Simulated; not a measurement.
Results at the PBE0-D4/def2-TZVP geometry: LUMO energy (PBE/def2-TZVPP) -1.67 eV; size of the dipole moment (B3LYP/def2-TZVPP) 0.51 D; HOMO energy (PBE0/def2-TZVPP) -7.66 eV.

Each molecule was computed in one conformer, which needn't be the lowest.

Question: Which molecule gave them?
A. `CSC([SiH3])S`
B. `N[SiH2]C(N)[SiH3]`
C. `S=C1CS1`
D. `CB(O)[SiH3]`

Answer: D. The others give `N[SiH2]C(N)[SiH3]`: -0.51, 1.46, -6.59; `S=C1CS1`: -3.03, 2.39, -6.65; `CSC([SiH3])S`: -1.04, 1.73, -6.47.

B3LYP here is the variant with VWN-RPA as its local correlation; programs differ in this.

Wall times of runs on species here: PBE0-D4/def2-TZVP vibrational analysis (2 runs), 63 s to 3.1 min each. They ran on 2 threads of Arm Neoverse V2 or Intel Xeon Platinum 8259CL. Shared hosts; development build.
